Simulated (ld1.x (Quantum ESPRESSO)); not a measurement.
**Fe: TM pseudisation with PBE, fully relativistic reference atom.**

Input for ld1.x (Quantum ESPRESSO) 7.5:

```
&input
   title='Fe', zed=26., rel=2, dft='PBE', iswitch=3,
   config='[Ar] 3d6.5 4s1.5 4p0', rel_dist='average',
   nld=5, rlderiv=4.30, eminld=-2.0, emaxld=5.0, deld=0.02
 /
 &inputp
   pseudotype=2, tm=.true., lloc=2,
   nlcc=.true., rcore=0.90,
   file_pseudopw='Fe.UPF', file_wfcaegen='ae.wfc', file_wfcncgen='nc.wfc', file_beta='beta', file_chi='chi'
 /
3
4S  1  0   1.50   0.00  2.55  2.55  0.0
4P  2  1   0.00   0.00  3.95  3.95  0.0
3D  3  2   6.50   0.00  1.45  1.45  0.0
 &test
   configts(1)='3d6.5 4s1.5 4p0'
 /
```

Command:

```bash
ld1.x < Fe.in > Fe.out
```

Output (shortened: banner, matrices, multipoles, cross overlaps and the repeated all-electron block are left out):

```
Program LD1 v.7.5
 classical turning point too close to mesh           3           2           2
 classical turning point too close to mesh           3           2          -3
     --------------------------- All-electron run ----------------------------

     Fe
     dirac relativistic calculation

     atomic number is 26.00
     dft =PBE   lsd =0 sic =0 latt =0  beta=0.20 tr2=1.0E-14
     Exchange-correlation= PBE
                           (   1   4   3   4   0   0   0)
     mesh =1191 r(mesh) = 101.18024 a.u. xmin = -7.00 dx = 0.01250
     1 Ry =  13.60569312 eV, c = 137.03599908

     n l j   nl                  e(Ry)          e(Ha)          e(eV)
     Spin orbit split results
     1 0 0.5 1S 1( 2.00)      -514.1203      -257.0601     -6994.9628
     2 0 0.5 2S 1( 2.00)       -60.0275       -30.0137      -816.7154
     2 1 0.5 2P 1( 2.00)       -51.7314       -25.8657      -703.8410
     2 1 1.5 2P 1( 4.00)       -50.8138       -25.4069      -691.3572
     3 0 0.5 3S 1( 2.00)        -6.7272        -3.3636       -91.5277
     3 1 0.5 3P 1( 2.00)        -4.3116        -2.1558       -58.6628
     3 1 1.5 3P 1( 4.00)        -4.1992        -2.0996       -57.1336
     3 2 1.5 3D 1( 2.60)        -0.4092        -0.2046        -5.5680
     3 2 2.5 3D 1( 3.90)        -0.3987        -0.1993        -5.4243
     4 0 0.5 4S 1( 1.50)        -0.3483        -0.1741        -4.7387
     4 1 0.5 4P 1( 0.00)        -0.0809        -0.0405        -1.1013
     4 1 1.5 4P 1( 0.00)        -0.0783        -0.0392        -1.0658
     Averaged results
     1 0     1S 1( 2.00)      -514.1203      -257.0601     -6994.9628
     2 0     2S 1( 2.00)       -60.0275       -30.0137      -816.7154
     2 1     2P 1( 6.00)       -51.1197       -25.5598      -695.5185
     3 0     3S 1( 2.00)        -6.7272        -3.3636       -91.5277
     3 1     3P 1( 6.00)        -4.2367        -2.1184       -57.6433
     3 2     3D 1( 6.50)        -0.4029        -0.2015        -5.4818
     4 0     4S 1( 1.50)        -0.3483        -0.1741        -4.7387
     4 1     4P 1( 0.00)        -0.0792        -0.0396        -1.0776

     final scf error:  3.3E-15 reached in  29 iterations

     Etot =   -2545.007622 Ry,   -1272.503811 Ha,  -34626.592696 eV

     Ekin =    2580.352497 Ry,    1290.176248 Ha,   35107.484218 eV
     Encl =   -6095.099116 Ry,   -3047.549558 Ha,  -82928.048127 eV
     Eh   =    1081.117377 Ry,     540.558688 Ha,   14709.351258 eV
     Exc  =    -111.378379 Ry,     -55.689189 Ha,   -1515.380044 eV

     normalization and overlap integrals

     s(1S/1S) =  1.000000  <r> =   0.0585  <r2> =    0.0046  r(max) =   0.0385
     s(2S/2S) =  1.000000  <r> =   0.2667  <r2> =    0.0841  r(max) =   0.2213
     s(2P/2P) =  1.000000  <r> =   0.2334  <r2> =    0.0671  r(max) =   0.1790
     s(2P/2P) =  1.000000  <r> =   0.2365  <r2> =    0.0687  r(max) =   0.1812
     s(3S/3S) =  1.000000  <r> =   0.8126  <r2> =    0.7631  r(max) =   0.6990
     s(3P/3P) =  1.000000  <r> =   0.8552  <r2> =    0.8645  r(max) =   0.7078
     s(3P/3P) =  1.000000  <r> =   0.8648  <r2> =    0.8841  r(max) =   0.7167
     s(3D/3D) =  1.000000  <r> =   1.1965  <r2> =    1.9908  r(max) =   0.7167
     s(3D/3D) =  1.000000  <r> =   1.2055  <r2> =    2.0245  r(max) =   0.7167
     s(4S/4S) =  1.000000  <r> =   3.0980  <r2> =   11.2374  r(max) =   2.4705
     s(4P/4P) =  1.000000  <r> =   4.7680  <r2> =   27.6183  r(max) =   3.5057
     s(4P/4P) =  1.000000  <r> =   4.8301  <r2> =   28.3380  r(max) =   3.5498

     ------------------------ End of All-electron run ------------------------

     --------------------- Generating NC pseudopotential ---------------------

      Generating local pot.: lloc=2, j= 1.50, matching radius rcloc =   1.4500

      Generating local pot.: lloc=2, j= 2.50, matching radius rcloc =   1.4500

      Computing core charge for nlcc:

       r > 0.91 : true rho core
       r < 0.91 : rho core = a sin(br)/r    a=  14.91  b=   2.67

      Integrated core pseudo-charge :   8.21

     Fully relativistic calculation: |psi|^2

     Wfc 4S LC norm =  0.99997240 SC norm =  0.00002709 missing  0.00000051

     Wfc 4P LC norm =  0.99998861 SC norm =  0.00001134 missing  0.00000005

     Wfc 4P LC norm =  0.99998891 SC norm =  0.00000964 missing  0.00000145

      Wfc   4S  rcut= 2.565  Using Troullier-Martins method

      Wfc   4P  rcut= 3.923  Using Troullier-Martins method

      Wfc   4P  rcut= 3.923  Using Troullier-Martins method

     ------------------- End of pseudopotential generation -------------------

 classical turning point too close to mesh           3           2           2
 classical turning point too close to mesh           3           2          -3
     Computing logarithmic derivative in   4.30886
     Computing logarithmic derivative in   4.30886
     Computing the partial wave expansion
     R is outside the sphere for l=    0 j= 0.50
     R is outside the sphere for l=    1 j= 0.50
     R is outside the sphere for l=    1 j= 1.50
       no projector for channel:   2
       no projector for channel:   2

     ---------------------- Testing the pseudopotential ----------------------

     Fe
     dirac relativistic calculation

     atomic number is 26.00   valence charge is  8.00
     dft =PBE   lsd =0 sic =0 latt =0  beta=0.20 tr2=1.0E-14
     mesh =1191 r(mesh) = 101.18024 xmin = -7.00 dx = 0.01250

     n l  j  nl             e AE (Ry)       e PS (Ry)    De AE-PS (Ry)
     3 2 1.5 3D   1( 2.60)       -0.40924       -0.40289       -0.00635  !
     3 2 2.5 3D   1( 3.90)       -0.39868       -0.40289        0.00421
     1 0 0.5 4S   1( 1.50)       -0.34829       -0.34829        0.00000
     2 1 0.5 4P   1( 0.00)       -0.08095       -0.08095       -0.00000
     2 1 1.5 4P   1( 0.00)       -0.07833       -0.07833        0.00000

     eps = 6.8E-15  iter = 21

     Etot =   -2545.007622 Ry,   -1272.503811 Ha,  -34626.592696 eV
     Etotps =   -56.248884 Ry,     -28.124442 Ha,    -765.305057 eV

     Ekin =      70.575433 Ry,      35.287717 Ha,     960.227690 eV
     Encl =    -141.656728 Ry,     -70.828364 Ha,   -1927.337974 eV
     Ehrt =      40.482022 Ry,      20.241011 Ha,     550.785966 eV
     Ecxc =     -26.275884 Ry,     -13.137942 Ha,    -357.501620 eV
     (Ecc =     -13.754120 Ry,      -6.877060 Ha,    -187.134330 eV)
     Epseu=       0.626273 Ry,       0.313137 Ha,       8.520881 eV

     ---------------------- End of pseudopotential test ----------------------
```

Note: ghost states, extra bound levels that the all-electron valence spectrum of the same l lacks: s at -217.4 eV, p3/2 at -84.0 eV, p1/2 at -81.7 eV. A true bound ghost makes a file unfit for plane-wave use.

Generation and configuration tests took about 2 s on one core of a shared server CPU.

Transferability test of the new file with ld1.x, input:

```
&input
   title='Fe', zed=26., rel=2, dft='PBE', iswitch=2,
   config='[Ar] 3d6.5 4s1.5 4p0', rel_dist='average'
 /
 &test
   file_pseudo='Fe.UPF', nconf=8,
   configts(1)='3d6.5 4s1.5 4p0',
   configts(2)='3d6 4s2 4p0',
   configts(3)='3d6 4s1 4p0',
   configts(4)='3d6 4s0 4p0',
   configts(5)='3d6 4s0 4p2',
   configts(6)='3d5 4s2 4p1',
   configts(7)='3d5 4s2 4p0',
   configts(8)='3d6 4s1.5 4p0'
 /
```

```bash
ld1.x < Fe.test.in > Fe.test.out
```

Pseudopotential blocks of its output, shortened (energy terms left out; the distinct warnings before each block abridged to one line each):

```
     ---------------------- Testing the pseudopotential ----------------------

     n l  j  nl             e AE (Ry)       e PS (Ry)    De AE-PS (Ry)
     3 2 1.5 3D   1( 2.60)       -0.40924       -0.40289       -0.00635  !
     3 2 2.5 3D   1( 3.90)       -0.39868       -0.40289        0.00421
     1 0 0.5 4S   1( 1.50)       -0.34829       -0.34829        0.00000
     2 1 0.5 4P   1( 0.00)       -0.08095       -0.08095       -0.00000
     2 1 1.5 4P   1( 0.00)       -0.07833       -0.07833        0.00000

     eps = 6.5E-15  iter = 19

     Etot =   -2545.007622 Ry,   -1272.503811 Ha,  -34626.592696 eV
     Etotps =   -56.248885 Ry,     -28.124443 Ha,    -765.305072 eV

     ---------------------- End of pseudopotential test ----------------------

          ---------------------- Testing the pseudopotential ----------------------

     n l  j  nl             e AE (Ry)       e PS (Ry)    De AE-PS (Ry)
     3 2 1.5 3D   1( 2.40)       -0.55832       -0.56093        0.00261
     3 2 2.5 3D   1( 3.60)       -0.54715       -0.56093        0.01378  !
     1 0 0.5 4S   1( 2.00)       -0.38890       -0.38708       -0.00183
     2 1 0.5 4P   1( 0.00)       -0.09956       -0.09857       -0.00099
     2 1 1.5 4P   1( 0.00)       -0.09637       -0.09537       -0.00100

     eps = 3.7E-16  iter = 13

     Etot =   -2544.954159 Ry,   -1272.477080 Ha,  -34625.865304 eV
     Etotps =   -56.192852 Ry,     -28.096426 Ha,    -764.542696 eV
     dEtot_ae =       0.053462 Ry
     dEtot_ps =       0.056034 Ry,   Delta E=      -0.002571 Ry

     ---------------------- End of pseudopotential test ----------------------

          ---------------------- Testing the pseudopotential ----------------------

     n l  j  nl             e AE (Ry)       e PS (Ry)    De AE-PS (Ry)
     3 2 1.5 3D   1( 2.40)       -1.17952       -1.17890       -0.00062
     3 2 2.5 3D   1( 3.60)       -1.16818       -1.17890        0.01072  !
     1 0 0.5 4S   1( 1.00)       -0.90604       -0.90516       -0.00088
     2 1 0.5 4P   1( 0.00)       -0.54335       -0.54324       -0.00012
     2 1 1.5 4P   1( 0.00)       -0.53740       -0.53724       -0.00016

     eps = 1.5E-15  iter = 13

     Etot =   -2544.312588 Ry,   -1272.156294 Ha,  -34617.136286 eV
     Etotps =   -55.552884 Ry,     -27.776442 Ha,    -755.835486 eV
     dEtot_ae =       0.695033 Ry
     dEtot_ps =       0.696002 Ry,   Delta E=      -0.000968 Ry

     ---------------------- End of pseudopotential test ----------------------

          Warning: n=2, l=1 expected 0 nodes, found 1
     ---------------------- Testing the pseudopotential ----------------------

     n l  j  nl             e AE (Ry)       e PS (Ry)    De AE-PS (Ry)
     3 2 1.5 3D   1( 2.40)       -1.89708       -1.89753        0.00045
     3 2 2.5 3D   1( 3.60)       -1.88549       -1.89753        0.01204  !
     1 0 0.5 4S   1( 0.00)       -1.48450       -1.48940        0.00490
     2 1 0.5 4P   1( 0.00)       -1.05673       -1.23012        0.17339  !
     2 1 1.5 4P   1( 0.00)       -1.04790       -1.23246        0.18456  !

     eps = 4.3E-15  iter = 12

     Etot =   -2543.121674 Ry,   -1271.560837 Ha,  -34600.933068 eV
     Etotps =   -54.360544 Ry,     -27.180272 Ha,    -739.612875 eV
     dEtot_ae =       1.885948 Ry
     dEtot_ps =       1.888342 Ry,   Delta E=      -0.002394 Ry

     ---------------------- End of pseudopotential test ----------------------

          ---------------------- Testing the pseudopotential ----------------------

     n l  j  nl             e AE (Ry)       e PS (Ry)    De AE-PS (Ry)
     3 2 1.5 3D   1( 2.40)       -0.78879       -0.79006        0.00128
     3 2 2.5 3D   1( 3.60)       -0.77742       -0.79006        0.01265  !
     1 0 0.5 4S   1( 0.00)       -0.53025       -0.52848       -0.00177
     2 1 0.5 4P   1( 0.67)       -0.20591       -0.20523       -0.00068
     2 1 1.5 4P   1( 1.33)       -0.20152       -0.20080       -0.00072

     eps = 3.4E-15  iter = 20

     Etot =   -2544.332794 Ry,   -1272.166397 Ha,  -34617.411194 eV
     Etotps =   -55.573252 Ry,     -27.786626 Ha,    -756.112612 eV
     dEtot_ae =       0.674828 Ry
     dEtot_ps =       0.675633 Ry,   Delta E=      -0.000805 Ry

     ---------------------- End of pseudopotential test ----------------------

          BEWARE! Errors in PS-KS equations
     Warning: n=1, l=0 expected 0 nodes, found 1
     ---------------------- Testing the pseudopotential ----------------------

     n l  j  nl             e AE (Ry)       e PS (Ry)    De AE-PS (Ry)
     3 2 1.5 3D   1( 2.00)       -1.04413       -1.61920        0.57506  !
     3 2 2.5 3D   1( 3.00)       -1.03160       -1.61920        0.58759  !
     1 0 0.5 4S   1( 2.00)       -0.55026       -1.02753        0.47728  !
     2 1 0.5 4P   1( 0.33)       -0.19651       -0.19651        0.00000
     2 1 1.5 4P   1( 0.67)       -0.19129       -0.19129        0.00000

     eps = 7.6E-15  iter = 38

     Etot =   -2544.311314 Ry,   -1272.155657 Ha,  -34617.118945 eV
     Etotps =   -55.319506 Ry,     -27.659753 Ha,    -752.660221 eV
     dEtot_ae =       0.696308 Ry
     dEtot_ps =       0.929379 Ry,   Delta E=      -0.233072 Ry

     ---------------------- End of pseudopotential test ----------------------

          ---------------------- Testing the pseudopotential ----------------------

     n l  j  nl             e AE (Ry)       e PS (Ry)    De AE-PS (Ry)
     3 2 1.5 3D   1( 2.00)       -1.58997       -1.61920        0.02923  !
     3 2 2.5 3D   1( 3.00)       -1.57738       -1.61920        0.04182  !
     1 0 0.5 4S   1( 2.00)       -1.03265       -1.02753       -0.00512  !
     2 1 0.5 4P   1( 0.00)       -0.62938       -0.62938        0.00000
     2 1 1.5 4P   1( 0.00)       -0.62195       -0.62195        0.00000

     eps = 8.6E-15  iter = 16

     Etot =   -2543.910019 Ry,   -1271.955009 Ha,  -34611.659046 eV
     Etotps =   -55.126479 Ry,     -27.563239 Ha,    -750.033950 eV
     dEtot_ae =       1.097603 Ry
     dEtot_ps =       1.122407 Ry,   Delta E=      -0.024804 Ry

     ---------------------- End of pseudopotential test ----------------------

          ---------------------- Testing the pseudopotential ----------------------

     n l  j  nl             e AE (Ry)       e PS (Ry)    De AE-PS (Ry)
     3 2 1.5 3D   1( 2.40)       -0.85539       -0.85621        0.00082
     3 2 2.5 3D   1( 3.60)       -0.84414       -0.85621        0.01207  !
     1 0 0.5 4S   1( 1.50)       -0.63864       -0.63692       -0.00172
     2 1 0.5 4P   1( 0.00)       -0.31010       -0.30904       -0.00106
     2 1 1.5 4P   1( 0.00)       -0.30548       -0.30439       -0.00109

     eps = 2.2E-15  iter = 13

     Etot =   -2544.698100 Ry,   -1272.349050 Ha,  -34622.381437 eV
     Etotps =   -55.937703 Ry,     -27.968851 Ha,    -761.071220 eV
     dEtot_ae =       0.309522 Ry
     dEtot_ps =       0.311182 Ry,   Delta E=      -0.001660 Ry

     ---------------------- End of pseudopotential test ----------------------
```
